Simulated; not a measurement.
CH4Be, singlet, at a GFN2-xTB geometry (such geometries of metal compounds can be far from the true shape), with bond 5-3 at 1.4 times its length.

The input:
Input:
```yaml
crystal:
  periodic: [false, false, false]
  atoms:
    - {symbol: Be, position_ang: [-0.97968577, -0.51564552, -0.12476201]}
    - {symbol: H, position_ang: [-2.10477067, -1.10782007, -0.26804046]}
    - {symbol: C, position_ang: [0.53748935, 0.28290089, 0.06844874]}
    - {symbol: H, position_ang: [1.06574563, 0.02784965, 0.98952794]}
    - {symbol: H, position_ang: [0.44649040, 1.80872670, 0.09778372]}
    - {symbol: H, position_ang: [1.26034193, 0.07237070, -0.72253415]}
basis:
  gaussian:
    orbitals: cc-pVDZ
hamiltonian:
  xc: hf
magnetization: {spin_polarized: false}
correlation: {active_space: {window: {electrons: 6, orbitals: 4}}}
```

**Question.** What does this run give for the total energy, number of basis functions?

**Answer.** 
| Quantity | Value |
|---|---|
| total energy | -54.7915 Eh |
| number of basis functions | 48 |
